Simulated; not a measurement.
Gas-phase electronic energies from the program, PBE0-D4/def2-TZVP geometries. CBS: MP2 limit from def2 TZ/QZ plus the TZ coupled-cluster correction, frozen cores. This one scheme is used for every species. DFT in def2-TZVPP. Each species was taken in one conformer, which may not be the lowest.

Consider the ligand exchange at the Si–S bond: `C=CS[Si](Cl)(Cl)Cl` + `N=C=O` → `O=C=N[Si](Cl)(Cl)Cl` + `C=CS`.

Problem. Is it downhill or uphill in electronic energy at CCSD(T)/CBS, and by how much? (An estimate is asked.)

Solution. The calculation gave: Downhill: ΔE = -36.2 kJ/mol.

Problem. What do these levels give: PBE-D4, ωB97X-V, B2PLYP, HF/def2-TZVPP, HF/def2-QZVPP, HF/CBS(def2)? (Best estimate.)

Solution. The program gave: PBE-D4 -23.0, ωB97X-V -39.1, B2PLYP -44.9, HF/def2-TZVPP -70.7, HF/def2-QZVPP -72.1, HF/CBS(def2) -72.3 kJ/mol.

Largest T1 diagnostic among the species: 0.018.

The D4 term adds +13.0 kJ/mol with B3LYP and +7.2 kJ/mol with PBE0; it sums over pairs of atoms, weighted by their polarisabilities, and B3LYP, whose exchange is more repulsive, gets the larger term. In def2-TZVPP, CCSD(T) changes the Hartree–Fock value by +30.5 kJ/mol (the triples alone add +6.4 kJ/mol) and MP2 changes it by +33.9 kJ/mol. From PBE to PBE0 (25 % exact exchange), in def2-TZVPP and without D4, ΔE moves by −7.1 kJ/mol.

B3LYP here is the variant with VWN-RPA as its local correlation; programs differ in this.

Wall times of runs on species here (4 to 10 atoms): PBE-D4/def2-TZVPP single point (4 runs), 0.7 to 6.5 s each on 2 to 4 threads, plus one NVIDIA H100 GPU for one of the runs; CCSD(T)/def2-QZVPP single point (2 runs), 28 s to 5.6 min each on 2 to 4 threads. They ran on various AMD EPYC and Intel Xeon processors (where recorded). Some hosts and some GPUs were shared, and the program was a development build.
